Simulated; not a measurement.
Molecule: CH$_{3}$BO (charge -1, doublet). SMILES of the parent species: B.[C-]#[O+]
Coordinates optimised at B3LYP-D3(BJ)/def2-TZVP:
```
B
H 1 1.2252
H 1 1.2252 2 108.63
H 1 1.2307 2 111.60 3 -123.46
C 1 1.6183 2 107.15 3 115.44
O 5 1.1980 1 133.89 2 121.79
```
Charge -1, spin multiplicity 2.

Parts of the frozen-core correlation energy in aug-cc-pVDZ (hartree). Frozen orbitals: 3; correlated occupied orbitals by spin: 9 and 8; virtual: 84 and 85. UHF or UKS for open shells. No spin-orbit coupling. Non-relativistic.

```csv
term,value
reference (HF),-139.14734
MP2 opposite-spin,-0.32281
MP2 same-spin,-0.10594
CCSD correlation,-0.45792
(T),-0.01763
T1 diagnostic,0.026
largest doubles amplitude,0.045
<S^2> of the reference,0.761
```
